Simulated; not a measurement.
Stepwise reaction of `BC#C` with hydrogen fluoride, as a gas-phase model of exchange steps in deposition or etching. ΔE in kJ/mol.

Calculated with an electronic-structure code (gas phase, PBE0-D4/def2-TZVP geometries, no zero-point term in ΔE). CCSD(T)/CBS is the MP2 limit (def2-TZVPP, def2-QZVPP) plus CCSD(T) − MP2 in def2-TZVPP, frozen cores. This one scheme is used for every species. Functionals use def2-TZVPP. B3LYP here is the variant with VWN-RPA as its local correlation; programs differ in this.

```
step                         reaction  PBE-D4  B3LYP-D4  ωB97M-V  CCSD(T)/CBS
   2  `C#CBF` + H–F → `C#CB(F)F` + H₂  -130.7    -133.5   -134.6       -127.3
```

(1) Give the row of step 1, `BC#C` + H–F → `C#CBF` + H₂. (Estimate.)

(2) By hand: ΔE of the 2 steps together at CCSD(T)/CBS.

## Answers

(1) The calculation gave: 
```
step                     reaction  PBE-D4  B3LYP-D4  ωB97M-V  CCSD(T)/CBS
   1  `BC#C` + H–F → `C#CBF` + H₂  -120.5    -122.6   -123.2       -116.8
```

(2) (-116.8) + (-127.3) = -244.1 kJ/mol, or -122.0 kJ/mol a step.

In ΔE each step is lower than the one before. All are downhill at CCSD(T)/CBS. PBE-D4 differs from CCSD(T)/CBS by -3.7 to -3.4 kJ/mol a step. Isolated molecules leave out the surface, adducts and barriers. Largest T1 diagnostic: 0.015.

Wall-clock times of runs on species here (2 to 6 atoms): CCSD(T)/def2-QZVPP single point (2 runs), 0.15 to 0.75 s each; B3LYP-D4/def2-TZVPP single point (5 runs), 0.1 to 2.6 s each; MP2/def2-QZVPP single point (3 runs), 5.5 s to 19 min each; PBE0-D4/def2-TZVP vibrational analysis (4 runs), 0.15 to 37 s each. They ran on 2 threads (processor not recorded). The program was a development build.
